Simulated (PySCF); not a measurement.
**Bond curve of SnAt**

Set-up: basis Sn cc-pVDZ-PP with ECP28, At cc-pVDZ-PP with ECP60; scalar-relativistic core potentials; PySCF 2.14. Energies in eV from Sn + At in their ground configurations at the same level. State: ²Π (doublet), unpaired electrons π ↑.

All columns are PBE0. A positive dipole means Sn(−)At(+).

```json
{"R (Å)": "2.435", "E (eV)": "-1.807", "μ (D)": "0.06", "Mulliken charge on Sn (basis-dependent)": "0.07", "HOMO (eV)": "-4.38", "LUMO (eV)": "-2.72", "Mayer bond order": "1.39", "⟨S²⟩": "0.75"}
{"R (Å)": "2.548", "E (eV)": "-2.379", "μ (D)": "-0.56", "Mulliken charge on Sn (basis-dependent)": "0.13", "HOMO (eV)": "-4.54", "LUMO (eV)": "-2.87", "Mayer bond order": "1.33", "⟨S²⟩": "0.75"}
{"R (Å)": "2.661", "E (eV)": "-2.681", "μ (D)": "-1.19", "Mulliken charge on Sn (basis-dependent)": "0.17", "HOMO (eV)": "-4.70", "LUMO (eV)": "-3.01", "Mayer bond order": "1.27", "⟨S²⟩": "0.75"}
{"R (Å)": "2.746", "E (eV)": "-2.783", "μ (D)": "-1.66", "Mulliken charge on Sn (basis-dependent)": "0.21", "HOMO (eV)": "-4.82", "LUMO (eV)": "-3.12", "Mayer bond order": "1.24", "⟨S²⟩": "0.75"}
{"R (Å)": "2.831", "E (eV)": "-2.808", "μ (D)": "-2.12", "Mulliken charge on Sn (basis-dependent)": "0.23", "HOMO (eV)": "-4.94", "LUMO (eV)": "-3.23", "Mayer bond order": "1.20", "⟨S²⟩": "0.75"}
{"R (Å)": "2.916", "E (eV)": "-2.776", "μ (D)": "-2.57", "Mulliken charge on Sn (basis-dependent)": "0.26", "HOMO (eV)": "-5.05", "LUMO (eV)": "-3.33", "Mayer bond order": "1.17", "⟨S²⟩": "0.75"}
{"R (Å)": "3.029", "E (eV)": "-2.671", "μ (D)": "-3.17", "Mulliken charge on Sn (basis-dependent)": "0.28", "HOMO (eV)": "-5.19", "LUMO (eV)": "-3.46", "Mayer bond order": "1.13", "⟨S²⟩": "0.76"}
{"R (Å)": "3.171", "E (eV)": "-2.475", "μ (D)": "-3.88", "Mulliken charge on Sn (basis-dependent)": "0.31", "HOMO (eV)": "-5.36", "LUMO (eV)": "-3.62", "Mayer bond order": "1.09", "⟨S²⟩": "0.76"}
{"R (Å)": "3.341", "E (eV)": "-2.191", "μ (D)": "-4.69", "Mulliken charge on Sn (basis-dependent)": "0.34", "HOMO (eV)": "-5.53", "LUMO (eV)": "-3.80", "Mayer bond order": "1.04", "⟨S²⟩": "0.76"}
{"R (Å)": "3.567", "E (eV)": "-1.788", "μ (D)": "-5.66", "Mulliken charge on Sn (basis-dependent)": "0.36", "HOMO (eV)": "-5.73", "LUMO (eV)": "-4.01", "Mayer bond order": "0.99", "⟨S²⟩": "0.77"}
```

A fit through these points gives, at Re = 2.822 Å, μ = -2.07 D and dμ/dR = -5.42 D/Å; the reduced mass is 76.32 u.

Question: How strong is the fundamental in the double-harmonic approximation, I = 42.26·(dμ/dR)²/μred km/mol?

Answer: I = 42.26·(-5.42)²/76.32 = 16.3 km/mol at PBE0.

Spin–orbit coupling is left out, which matters for elements this heavy, above all for dissociation energies. The state was picked by a PBE0 search and need not be the measured ground state.
